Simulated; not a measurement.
1,2-elimination

Start structure (SiH₂SOF₂, singlet), relaxed at PBE0-D4/def2-TZVP:

Si1  (-0.376, -0.184, 0.106)
O2  (0.500, 0.922, 0.895)
S3  (0.870, -1.493, -0.953)
H4  (1.591, -0.480, -1.466)
F5  (-1.425, 0.570, -0.813)
F6  (-1.237, -1.080, 1.083)
H7  (0.076, 1.745, 1.148)
(Å)

The step: SiH₂SOF₂ ([OH][Si]([F])([F])[SH]) → SiSF₂ ([F][Si]([F])[S]) + H₂O (still joined by a long Si–O bond); bonds formed: O2–H4; bonds broken: S3–H4; bonds weakened to dative contacts: Si1–O2. Program: an electronic-structure code. Basis: def2-TZVPP and def2-QZVPP. Cores are frozen in the correlated methods. Extrapolation: Hartree–Fock as exp(−7.88 √X), correlation as X^−2.97. Energies below are by CCSD(T) at an estimated basis limit (MP2 extrapolated from triple and quadruple zeta, plus CCSD(T) − MP2 in triple zeta).

(1) What are the electronic barrier and the energy of the step, from the start structure to the end structure? (To be estimated.)

The T1 diagnostic stays at or below 0.013.

Answers

(1) Computed: Barrier 1.750 eV; step energy 1.405 eV (uphill); reverse barrier, their difference, 0.344 eV. Barrier and step energy count from the start structure, the reverse barrier from the end structure.

The saddle point: One imaginary mode of 1093i cm⁻¹.
```csv
pair,start (Å),saddle (Å),end (Å)
O2–H4,2.95,1.17,0.97
Si1–O2,1.62,1.78,1.90
S3–H4,1.34,1.81,2.75
```

Zero-point energy (harmonic, PBE0-D4): ZPE is 0.828 eV at the start and 0.793 eV at the saddle, so the barrier goes from 1.750 to 1.715 eV.

First-order rate constant out of the start structure at 698 K by transition-state theory, with harmonic vibrational free energies alone and no tunnelling: ΔA‡ = 1.842 eV, so k = (kB T/h) exp(−ΔA‡/kB T) ≈ 10^0 s⁻¹ (an order of magnitude at best: rotation, the number of equivalent paths and anharmonicity are left out).

Labels in which every atom is bracketed show which atoms are joined, not bond orders.

For scale, one of the runs: CCSD(T)/def2-TZVPP, 205 basis functions, launched by `dft run in.yaml --threads 4 --pin off --events-out ev --progress --plain --max-ram 9574MiB`. The run took 71 s on 4 CPU threads of an Arm Neoverse V2 (shared host), with 2.7 GiB of host memory at its peak.
